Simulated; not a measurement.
Computed with an electronic-structure code on PBE0-D4/def2-TZVP structures; ΔE is electronic, products minus reactants. CCSD(T)/CBS adds triple-zeta CCSD(T) − MP2 to the extrapolated MP2 energy (def2 sets, frozen cores). DFT in def2-TZVPP. B3LYP here is the variant with VWN-RPA as its local correlation; programs differ in this. HSE06 is defined as in plane-wave codes. For Ti outer-core shells are correlated without core-valence functions, which leaves a few kJ/mol of doubt a bond. Scalar relativity is left out up to krypton. Each species was taken in one conformer, which may not be the lowest.

`[F][Ti]([Cl])([Cl])[Cl]` + `B[SiH](C)S` → `[F][Ti]([SH])([Cl])[Cl]` + `B[SiH](C)Cl`  (redistribution)

Problem. Is it downhill or uphill in electronic energy at CCSD(T)/CBS, and by how much? (Estimate.)

Solution. Computed: Uphill: ΔE = +12.7 kJ/mol.

Problem. What do these levels give: r2SCAN-D4, ωB97M-V, PBE0, B3LYP, HSE06, MP2/def2-SVP? (An estimate is asked.)

Solution. Computed: r2SCAN-D4 14.6, ωB97M-V 13.7, PBE0 15.0, B3LYP 13.4, HSE06 14.9, MP2/def2-SVP 14.2 kJ/mol.

Largest T1 diagnostic among the species: 0.026, so the coupled-cluster value is less sure than usual.

Leaving LDA and LC-ωPBE aside and taking each functional with its dispersion term where it has one, the values, not all of them listed here, spread over 4.6 kJ/mol, from B2PLYP to ωB97X-V. In def2-TZVPP, CCSD(T) changes the Hartree–Fock value by −5.2 kJ/mol (the triples alone add −1.5 kJ/mol) and MP2 changes it by −8.2 kJ/mol.

Wall times of runs on species here (5 to 11 atoms): PBE0-D4/def2-TZVPP single point (4 runs), 2.8 to 8.5 s each; r2SCAN-D4/def2-TZVPP single point (4 runs), 3.8 to 13 s each; wB97M-V/def2-TZVPP single point (4 runs), 9.5 to 31 s each; PBE0-D4/def2-TZVP vibrational analysis (4 runs), 64 s to 5.8 min each. They ran on 2 to 4 threads of various Arm Neoverse and Intel Xeon processors (where recorded). Some hosts were shared, so the times are rough. The program was a development build.
